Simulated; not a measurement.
Si4+, 10 electrons, occupied as [He] 2p6 3s2 (not the ground configuration). Calculated with a radial shooting solver on a logarithmic mesh with Libxc functionals: Dirac Kohn-Sham, B86b exchange with PBE correlation, spin-unpolarised, spherical densities, finite nucleus; Fermi nuclear charge, rms radius 3.1224 fm.

Spin-orbit splittings of the eigenvalues, e(l+1/2) - e(l-1/2), with zeta = 2 splitting/(2l+1) and mean radii in bohr:

shell  occ.  splitting (eV)  zeta (eV)  <r> j=l-1/2  <r> j=l+1/2
2p        6          0.7476     0.4984       0.4949       0.4967
3p        0          0.1069    0.07128        1.662        1.665

Cost: the run behind this took 0.04 s on one thread (processor not recorded).
